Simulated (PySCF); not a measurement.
# Two-dimensional NMR puzzle

Compound of formula C9H8O2. Correlations simulated from computed shifts and the bond graph:

HSQC (one-bond C–H):
| δH | δC |
| --- | --- |
| 8.29 | 128.9 |
| 7.79 | 151.6 |
| 7.73 | 116.3 |
| 7.48 | 128.8 |
| 7.10 | 113.5 |
| 4.95 | 72.5 |

COSY cross peaks (H two or three bonds apart, from the bond graph; peaks can be absent where the dihedral angle is near 90°):
| δH | δH |
| --- | --- |
| 7.79 | 7.10 |
| 7.73 | 7.48 |

HMBC (two and three bonds, from the bond graph):
| δH | δC |
| --- | --- |
| 8.29 | 160.6, 142.6, 135.2, 128.8, 113.5, 72.5 |
| 7.79 | 160.6, 135.2, 113.5 |
| 7.73 | 160.6, 142.6, 135.2, 128.8 |
| 7.48 | 160.6, 142.6, 128.9, 116.3, 72.5 |
| 7.10 | 160.6, 151.6, 135.2, 128.9 |
| 4.95 | 142.6, 128.9, 128.8 |

Carbons without hydrogens: δ 160.6, 142.6, 135.2.

[PySCF 2.14.0 with density-fitted response routines: σ from GIAO-PBE0/pcSseg-1; geometry from GFN2-xTB; a single conformation; averaged over atoms made equivalent by symmetry, fast rotation or ring inversion; relativity neglected; gas phase]

δ = σ(ref) − σ, references computed at the same level: $^{1}$H (σref 31.72), $^{13}$C (σref 186.93) vs TMS.

Exchangeable hydrogens are left out of these lists.

**Question.** Which molecule is this?

**Answer.** SMILES OCc1ccc2occc2c1.

Mapped SMILES: `[OH:1][CH2:2][c:3]1[cH:4][cH:5][c:6]2[o:7][cH:8][cH:9][c:10]2[cH:11]1` (H(Xn): hydrogen on atom n).

δC 160.6 is C6, a ring-fusion aromatic carbon. δC 151.6 is C8, an aromatic CH next to the ring oxygen (δH 7.79). δC 142.6 is C3, a substituted aromatic carbon. δC 135.2 is C10, a ring-fusion aromatic carbon. δC 128.9 is C11, an aromatic CH (δH 8.29). δC 128.8 is C4, an aromatic CH (δH 7.48). δC 116.3 is C5, an aromatic CH (δH 7.73). δC 113.5 is C9, an aromatic CH (δH 7.10). δC 72.5 is C2, an sp3 CH2 bonded to O, on an aromatic ring (δH 4.95). HMBC from δH 8.29 reaches the proton-free carbons C6, C3, C10. HMBC from δH 7.79 reaches the proton-free carbons C6, C10. HMBC from δH 7.73 reaches the proton-free carbons C6, C3, C10. HMBC from δH 7.48 reaches the proton-free carbons C6, C3. COSY links 7.79–7.10, 7.73–7.48.

The shifts were computed for this structure.

Exchangeable OH/NH protons stand at their gas-phase positions; hydrogen bonding in a real sample shifts them, mostly to higher δ. Shifts are as computed. Against solution values, carbons near 30 ppm lie about +3 ppm off and those near 130 ppm about +5 ppm. Of 1211 compounds with measured shifts, 218 miss one by over three times the rms of a fit or turn the order of signals round; such compounds aren't used in these exercises.

The PBE0/pcSseg-1 NMR shielding run behind this (19 atoms in its input) took 60 s of wall time on one thread (processor not recorded).
